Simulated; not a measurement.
Values are calculated unless marked as measured or tabulated.
Species: neutral darmstadtium. Configuration: [Rn] 5f14 6d10 (a chosen configuration; the ground configuration is not known). Level of theory: scalar-relativistic Kohn-Sham, PBE, spin-polarised, spherical densities, point nucleus (a radial shooting solver on a logarithmic mesh with Libxc functionals).

Local quantities along the radius. ELF = 1/(1 + alpha^2) is the electron localisation function; alpha = (tau - tau_W)/tau_unif compares the Pauli kinetic energy density with that of the uniform gas (summed over spins). tau is taken from the large components.

```
   r/bohr * ELF (the largest magnitude, 1, reaches the edge; | marks zero)
0.0007346 |                                                      *
0.0008552 |                                                      *
 0.001004 |                                                      *
 0.001168 |                                                      *
 0.001371 |                                                      *
 0.001609 |                                                      *
 0.001873 |                                                      *
 0.002198 |                                                      *
 0.002559 |                                                      *
 0.003003 |                                                      *
 0.003496 |                                                      *
 0.004102 |                                                     *
 0.004814 |                                                     *
 0.005604 |                                                   *
 0.006577 |                                                 *
 0.007656 |                                           *
 0.008985 |                                   *
  0.01046 |                          *
  0.01227 |                   *
   0.0144 |                 *
  0.01677 |                    *
  0.01968 |                           *
  0.02291 |                                  *
  0.02688 |                                       *
   0.0313 |                                         *
  0.03673 |                                      *
   0.0431 |                              *
  0.05018 |                     *
  0.05888 |                  *
  0.06855 |                       *
  0.08044 |                                *
  0.09365 |                                     *
   0.1099 |                                   *
    0.129 |                         *
   0.1501 |                  *
   0.1762 |                      *
   0.2051 |                                 *
   0.2407 |                                      *
   0.2802 |                                  *
   0.3288 |                     *
   0.3859 |               *
   0.4492 |                        *
   0.5272 |                                  *
   0.6137 |                                  *
   0.7202 |                            *
   0.8384 |                        *
   0.9839 |                        *
    1.155 |                            *
    1.344 |                              *
    1.577 |                            *
    1.836 |                        *
    2.155 |                   *
    2.509 |               *
    2.944 |          *
    3.455 |     *
    4.022 |  *
     4.72 |*
    5.495 *
    6.448 *
    7.507 *
    8.809 *
```

On this mesh the ELF has minima near r = 0.014, 0.059, 0.15, 0.39, 0.84 bohr, which separate the shells, and maxima near 0.031 (0.75), 0.094 (0.69), 0.24 (0.70), 0.53 (0.64), 1.3 (0.56).

Cost: the calculation behind this took 0.56 s on one thread (processor not recorded).
